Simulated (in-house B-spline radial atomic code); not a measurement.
## Response and correlation of U XXIX (U28+)

Closed shell [Kr] 4d10 4f14 5s2 (5p1/2)2. Computed with an all-electron radial atomic-structure program (B-spline basis): Dirac-Hartree-Fock, relativistic RPA (time-dependent Dirac-Hartree-Fock) for the response and second-order many-body perturbation theory for correlation, no-pair Dirac-Coulomb Hamiltonian, finite nucleus.

The shells are closed in jj coupling only; the real ground state mixes other jj configurations.

Command:
```bash
python run_mb.py task.json out
```
Settings (nuclear radius in fm, box in bohr, cutoff in hartree; a minus after a letter marks j = l - 1/2):
```
basis_form          2
Z                   92
core_configuration  [Kr] 4d10 4f14 5s2 5p-2
rms_radius          5.8571
mass_number         238
speed_of_light      137.036
box_radius          3.043
lmax                7
intervals           57
virtual_cutoff      211600.0
```

Time taken, with all properties: 13 s on 1 thread of Arm Neoverse V2 (shared host).

```csv
"multipole (bohr³, bohr⁵, bohr⁷)",uncoupled,coupled RPA
dipole,0.14139,0.12921
quadrupole,0.053846,?
octupole,0.017591,0.019105
```

Q: What is the coupled quadrupole polarisability?

A: 0.062203 atomic units, +16 % against the uncoupled value.

Q: Which subshells carry the dipole polarisability?

A: 5s1/2 44.2 %, 5p1/2 37.9 %, 4f7/2 8.5 %.

Q: What does the dipole shielding factor come to?

A: The dipole shielding factor is 0.695, against the exact N/Z = 64/92 = 0.696 of the non-relativistic theorem.

Dipole polarisability at imaginary frequency:

```csv
u (Eh),α(iu) (bohr³)
0,0.1292
3.12,0.1085
7.81,0.06674
15.6,0.03729
23.4,0.02519
31.2,0.01842
46.9,0.0111
62.5,0.007421
78.1,0.005312
109,0.00313
156,0.00172
234,0.0008483
312,0.0005052
469,0.0002373
781,8.961e-05
1560,2.315e-05
```

Q: What dispersion coefficients follow for two such ions (the dispersion part alone)?

A: C6 = (3/π)∫α(iu)²du = 0.1129 hartree·bohr⁶ and C8 = 0.2316 hartree·bohr⁸.

Second-order correlation energy by the highest angular momentum of the excited pair (hartree): s -0.03717, p -0.3027, d -0.7627, f -1.294, g -1.285, h -0.4578, i -0.2109, k -0.1057.

Q: What is the second-order correlation energy at the partial-wave limit?

A: The listed waves sum to -4.456 hartree; extrapolating the increments as (l + 1/2)⁻⁴ gives -4.6721 hartree, -1.99 eV per electron.
